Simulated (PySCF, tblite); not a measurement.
Isomers of C5H8NO2 (doublet state). Calculated harmonic vibrations of the isolated species, GFN2-xTB (tblite), most abundant isotopes, no scaling. This tight-binding method is rough: wavenumbers can miss measured ones by several per cent, in bad cases by 10 to 20. One conformer each. Open shells enter through the occupations alone, without spin polarisation, and single modes of such species can be off by tens of per cent.

Electronic energies: B3LYP/pcH-1 single points on the GFN2-xTB geometries (PySCF, gas phase).

| SMILES | electronic energy, lowest = 0 (kcal/mol) |
| --- | --- |
| NC(=O)[C@@H]1[CH]OCC1 | 0.0 |
| C[N]C(=O)C1COC1 | 45.7 |
| [CH2][C@H](C=O)C(=O)NC | 11.4 |
| CO[C]1C[C@H]1C(N)=O | 29.3 |

Problem. How do GFN2-xTB zero-point energies change the relative energies?

Solution. 
```csv
SMILES,ZPE (kcal/mol),of it from modes above 1550 cm⁻¹,electronic (kcal/mol),"with ZPE, lowest = 0 (kcal/mol)",lowest mode (cm⁻¹),rings
NC(=O)[C@@H]1[CH]OCC1,78.9,38.2,0.0,0.0,64,1
[CH2][C@H](C=O)C(=O)NC,75.9,40.2,11.4,8.4,15,0
CO[C]1C[C@H]1C(N)=O,78.0,38.3,29.3,28.4,47,1
C[N]C(=O)C1COC1,77.6,35.8,45.7,44.5,61,1
```

The zero-point energies span 3.0 kcal/mol, from `[CH2][C@H](C=O)C(=O)NC` to `NC(=O)[C@@H]1[CH]OCC1`. The order is unchanged.

Problem. And how do the electronic energies of GFN2-xTB itself compare?

Solution. `NC(=O)[C@@H]1[CH]OCC1` 0.0; `[CH2][C@H](C=O)C(=O)NC` 27.1; `CO[C]1C[C@H]1C(N)=O` 30.6; `C[N]C(=O)C1COC1` 24.4 kcal/mol, lowest = 0. Against the energies above, taken from the same isomer `NC(=O)[C@@H]1[CH]OCC1`, the largest difference is 21.3 kcal/mol.

Problem. What do entropy and thermal enthalpy add at 298.15 K and 1 bar (rigid rotor, harmonic oscillator, one conformer each)?

Solution. 
| SMILES | point group | symmetry number | S (cal/(mol K)) | H − H(0) (kcal/mol) | ZPE + H − H(0) − TS (kcal/mol) |
| --- | --- | --- | --- | --- | --- |
| NC(=O)[C@@H]1[CH]OCC1 | C1 | 1 | 89.7 | 5.74 | 57.9 |
| CO[C]1C[C@H]1C(N)=O | C1 | 1 | 94.1 | 6.18 | 56.1 |
| C[N]C(=O)C1COC1 | C1 | 1 | 92.4 | 5.93 | 56.0 |

S holds R ln(2S + 1) for the spin.

Not tabulated: `[CH2][C@H](C=O)C(=O)NC` (lowest mode only 14 cm⁻¹).

Wall times with 16 atoms in the input: PySCF (4 runs), 70 s to 1.9 min each. They ran on one thread of various Arm Neoverse processors. Each time covers all that its run computed. The hosts were shared with other jobs.
